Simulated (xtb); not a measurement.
Relaxation of [C3H9O2Si]+ (intended: bonds 9 C–H, 2 C–O, 1 C–Si, 2 O–Si; torsions set: C1-O2-Si3-C4 = 90 deg, C4-Si3-O5-C6 = 60 deg). Method: GFN2-xTB as run in xtb.

```bash
xtb start.xyz --gfn 2 --chrg 1 --uhf 0 --ohess vtight --cycles 600 --iterations 500
```

```xyz
15

C      1.689334    -1.819418     1.408229
O      1.283687    -0.806029     0.501093
Si     0.142585     0.209666     0.145751
C     -0.107343     1.973894     0.699442
O     -0.973672    -0.279863    -0.828409
C     -1.611392    -0.060923    -2.077645
H      0.872509    -2.508117     1.612514
H      2.515677    -2.354193     0.942886
H      2.026743    -1.359408     2.335427
H     -1.107754     2.122284     1.105893
H      0.614056     2.269289     1.460532
H     -0.007553     2.663002    -0.139633
H     -2.440811    -0.764457    -2.136436
H     -0.909951    -0.245491    -2.890207
H     -1.986334     0.959519    -2.139688
```

Output:

```
   -------------------------------------------------
          |                Calculation Setup                |
           -------------------------------------------------

          program call               : xtb start.xyz --gfn 2 --chrg 1 --uhf 0 --ohess vtight --cycles 600 --iterations 500
          coordinate file            : start.xyz


           -------------------------------------------------
          |                 G F N 2 - x T B                 |
           -------------------------------------------------

        Reference                      10.1021/acs.jctc.8b01176
      * Hamiltonian:
        H0-scaling (s, p, d)           1.850000    2.230000    2.230000
        zeta-weighting                 0.500000
      * Dispersion:
        s8                             2.700000
        a1                             0.520000
        a2                             5.000000
        s9                             5.000000
      * Repulsion:
        kExp                           1.500000    1.000000
        rExp                           1.000000
      * Coulomb:
        alpha                          2.000000
        third order                    shell-resolved
        anisotropic                    true
        a3                             3.000000
        a5                             4.000000
        cn-shift                       1.200000
        cn-exp                         4.000000
        max-rad                        5.000000


          ...................................................
          :                      SETUP                      :
          :.................................................:
          :  # basis functions                  39          :
          :  # atomic orbitals                  38          :
          :  # shells                           22          :
          :  # electrons                        36          :
          :  max. iterations                   500          :
          :  Hamiltonian                  GFN2-xTB          :
          :  restarted?                      false          :
          :  GBSA solvation                  false          :
          :  PC potential                    false          :
          :  electronic temp.          300.0000000     K    :
          :  accuracy                    1.0000000          :
          :  -> integral cutoff          0.2500000E+02      :
          :  -> integral neglect         0.1000000E-07      :
          :  -> SCF convergence          0.1000000E-05 Eh   :
          :  -> wf. convergence          0.1000000E-03 e    :
          :  Broyden damping             0.4000000          :
          :  net charge                          1          :
          :  unpaired electrons                  0          :
          ...................................................

 iter      E             dE          RMSdq      gap      omega  full diag
   1    -20.6719409 -0.206719E+02  0.671E+00    5.96       0.0  T
   2    -20.7357697 -0.638288E-01  0.524E+00    4.73       1.0  T
   3    -20.7352580  0.511730E-03  0.200E+00    5.16       1.0  T
   4    -20.7372341 -0.197615E-02  0.136E+00    4.22       1.0  T
   5    -20.7467996 -0.956544E-02  0.523E-01    4.77       1.0  T
   6    -20.7464560  0.343572E-03  0.317E-01    4.68       1.0  T
   7    -20.7468440 -0.387974E-03  0.109E-01    4.84       1.0  T
   8    -20.7468923 -0.483354E-04  0.494E-02    4.82       1.0  T
   9    -20.7469082 -0.158545E-04  0.177E-02    4.79       1.5  T
  10    -20.7469092 -0.109394E-05  0.661E-03    4.80       3.9  T
  11    -20.7469094 -0.200429E-06  0.162E-03    4.79      15.9  T
  12    -20.7469094 -0.146865E-08  0.912E-04    4.79      28.3  T
  13    -20.7469095 -0.107722E-07  0.144E-04    4.79     179.8  T

   *** convergence criteria satisfied after 13 iterations ***

         #    Occupation            Energy/Eh            Energy/eV
      -------------------------------------------------------------
         1        2.0000           -1.0012707             -27.2460
       ...           ...                  ...                  ...
        12        2.0000           -0.6565161             -17.8647
        13        2.0000           -0.6496949             -17.6791
        14        2.0000           -0.6488588             -17.6563
        15        2.0000           -0.6198196             -16.8661
        16        2.0000           -0.6184226             -16.8281
        17        2.0000           -0.6069371             -16.5156
        18        2.0000           -0.6021310             -16.3848 (HOMO)
        19                         -0.4259440             -11.5905 (LUMO)
        20                         -0.3884765             -10.5710
        21                         -0.2981311              -8.1126
        22                         -0.2296129              -6.2481
        23                         -0.2088682              -5.6836
       ...                                ...                  ...
[...]

 * 14 selected distances

     #   Z          #   Z                                           value/Å
     1   6 C        2   8 O                                       1.4199568
     2   8 O        3  14 Si                                      1.5602210
     3  14 Si       4   6 C                                       1.8656028 (max)
     3  14 Si       5   8 O                                       1.5682025
     5   8 O        6   6 C                                       1.4189501
     1   6 C        7   1 H                                       1.0876323 (min)
     1   6 C        8   1 H                                       1.0896709
     1   6 C        9   1 H                                       1.0896289
     4   6 C       10   1 H                                       1.0901175
     4   6 C       11   1 H                                       1.0896450
     4   6 C       12   1 H                                       1.0900577
     6   6 C       13   1 H                                       1.0896810
     6   6 C       14   1 H                                       1.0897817
     6   6 C       15   1 H                                       1.0880906

 * 4 distinct bonds (by element types)

   Z      Z             #   av. dist./Å        max./Å        min./Å
   1 H    6 C           9     1.0893673     1.0901175     1.0876323
   6 C    8 O           2     1.4194534     1.4199568     1.4189501
   6 C   14 Si          1     1.8656028     1.8656028     1.8656028
   8 O   14 Si          2     1.5642117     1.5682025     1.5602210

           -------------------------------------------------
          |               Frequency Printout                |
           -------------------------------------------------
 projected vibrational frequencies (cm⁻¹)
eigval :       -0.00    -0.00    -0.00    -0.00     0.00     0.00
eigval :       14.00    28.76    38.57    91.94   108.25   128.74
eigval :      150.97   222.40   255.34   316.52   639.05   791.03
eigval :      835.72   865.91   881.03  1094.47  1100.36  1104.06
eigval :     1109.86  1234.85  1278.73  1357.26  1394.69  1398.19
eigval :     1400.89  1403.47  1432.61  1434.20  1434.91  1438.15
eigval :     3005.74  3012.37  3012.92  3013.88  3014.13  3017.12
eigval :     3017.99  3025.94  3028.39
 reduced masses (amu)
   1: 14.67   2: 12.10   3: 13.17   4: 15.27   5: 14.48   6: 10.93   7:  1.26   8:  1.29
   9:  1.19  10: 10.81  11: 11.94  12:  9.91  13: 12.90  14: 13.52  15: 21.14  16: 15.66
Molecule has no symmetry elements
It seems to be the C1 point group
  17: 11.41  18: 10.96  19:  3.89  20: 17.41  21:  9.23  22:  3.54  23:  3.50  24:  3.77
  25:  3.70  26: 16.03  27: 17.14  28:  3.17  29:  3.14  30:  1.57  31:  3.14  32:  1.90
  33:  1.57  34:  1.57  35:  1.55  36:  1.54  37:  1.96  38:  1.60  39:  1.73  40:  1.67
  41:  1.70  42:  1.64  43:  1.59  44:  1.87  45:  1.86
 IR intensities (km·mol⁻¹)
   1:  7.29   2:  3.37   3:  2.98   4:  6.45   5:  6.47   6:  2.13   7:  0.05   8:  0.39
   9:  0.11  10:  3.48  11:  8.13  12:  1.59  13:  0.02  14: 12.73  15: 47.15  16: 67.45
  17:  2.86  18:  8.22  19: 74.40  20: 64.08  21: 73.29  22:  0.45  23:  0.60  24:  5.58
  25:  5.30  26:166.32  27:413.55  28: 70.47  29: 34.13  30: 18.02  31: 88.28  32:  2.98
  33: 21.55  34:  7.73  35: 22.19  36: 20.97  37:  2.89  38:  6.13  39:  5.69  40:  0.17
  41:  0.88  42:  9.70  43:  8.05  44:  4.47  45:  2.53
 Raman intensities (Ä⁴*amu⁻¹)
   1:  0.00   2:  0.00   3:  0.00   4:  0.00   5:  0.00   6:  0.00   7:  0.00   8:  0.00
   9:  0.00  10:  0.00  11:  0.00  12:  0.00  13:  0.00  14:  0.00  15:  0.00  16:  0.00
  17:  0.00  18:  0.00  19:  0.00  20:  0.00  21:  0.00  22:  0.00  23:  0.00  24:  0.00
  25:  0.00  26:  0.00  27:  0.00  28:  0.00  29:  0.00  30:  0.00  31:  0.00  32:  0.00
  33:  0.00  34:  0.00  35:  0.00  36:  0.00  37:  0.00  38:  0.00  39:  0.00  40:  0.00
  41:  0.00  42:  0.00  43:  0.00  44:  0.00  45:  0.00
 output can be read by thermo (or use thermo option).
 writing <g98.out> molden fake output.
 recommended (thermochemical) frequency scaling factor: 1.0
           -------------------------------------------------
          |             Thermodynamic Functions             |
           -------------------------------------------------

c1  symmetry found (for desy threshold:  0.10E+00) used in thermo

          ...................................................
          :                      SETUP                      :
          :.................................................:
          :  # frequencies                          39      :
          :  # imaginary freq.                       0      :
          :  linear?                             false      :
          :  only rotor calc.                    false      :
          :  symmetry                               c1      :
          :  rotational number                       1      :
          :  scaling factor                  1.0000000      :
          :  rotor cutoff                   50.0000000 cm⁻¹ :
          :  imag. cutoff                  -20.0000000 cm⁻¹ :
          :.................................................:

    mode    ω/cm⁻¹     T·S(HO)/kcal·mol⁻¹    T·S(FR)/kcal·mol⁻¹   T·S(vib)
   ------------------------------------------------------------------------
       1     14.00    -2.18911 (  0.61%)    -1.43222 ( 99.39%)    -1.43685
       2     28.76    -1.76302 (  9.87%)    -1.21971 ( 90.13%)    -1.27331
       3     38.57    -1.58953 ( 26.15%)    -1.13295 ( 73.85%)    -1.25233
       4     91.94    -1.07884 ( 91.96%)    -0.87591 (  8.04%)    -1.06251
       5    108.25    -0.98392 ( 95.65%)    -0.82755 (  4.35%)    -0.97711
       6    128.74    -0.88393 ( 97.78%)    -0.77621 (  2.22%)    -0.88154
       7    150.97    -0.79308 ( 98.81%)    -0.72906 (  1.19%)    -0.79232
       8    222.40    -0.57826 ( 99.75%)    -0.61434 (  0.25%)    -0.57835
       9    255.34    -0.50489 ( 99.85%)    -0.57343 (  0.15%)    -0.50499
   ------------------------------------------------------------------------

   temp. (K)  partition function   enthalpy   heat capacity  entropy
                                   cal/mol     cal/K/mol   cal/K/mol   J/K/mol
 298.15  VIB  0.635E+05             4673.858     21.779     32.269
         ROT  0.278E+06              888.752      2.981     27.892
         INT  0.177E+11             5562.610     24.760     60.161
         TR   0.104E+28             1481.254      4.968     39.851
         TOT                        7043.8639    29.7279   100.0114   418.4476

       T/K    H(0)-H(T)+PV         H(T)/Eh          T*S/Eh         G(T)/Eh
   ------------------------------------------------------------------------
    298.15    0.112251E-01    0.129994E+00    0.475186E-01    0.824752E-01
   ------------------------------------------------------------------------

         :::::::::::::::::::::::::::::::::::::::::::::::::::::
         ::                  THERMODYNAMIC                  ::
         :::::::::::::::::::::::::::::::::::::::::::::::::::::
         :: total free energy         -20.447266365955 Eh   ::
         ::.................................................::
         :: total energy              -20.529741523515 Eh   ::
         :: zero point energy           0.118768677263 Eh   ::
         :: G(RRHO) w/o ZPVE           -0.036293519703 Eh   ::
         :: G(RRHO) contrib.            0.082475157560 Eh   ::
         :::::::::::::::::::::::::::::::::::::::::::::::::::::

optimized geometry written to: xtbopt.xyz


           -------------------------------------------------
          | TOTAL ENERGY              -20.529741523515 Eh   |
          | TOTAL ENTHALPY            -20.399747734601 Eh   |
          | TOTAL FREE ENERGY         -20.447266365955 Eh   |
          | GRADIENT NORM               0.000038567138 Eh/α |
          | HOMO-LUMO GAP               5.343558196912 eV   |
           -------------------------------------------------
```

Outcome: the intended bonds are there; very flat minimum (lowest mode 14 cm⁻¹; its symmetry is not resolved). Bonds are judged by distance (1.2 times the sum of covalent radii, 1.32 for bridging hydrogen, 1.5 where pieces are held stiffly; atoms across a flat four-ring of two O, N, S or halogen bridges, and doubly bridged s-block atoms, are not joined).
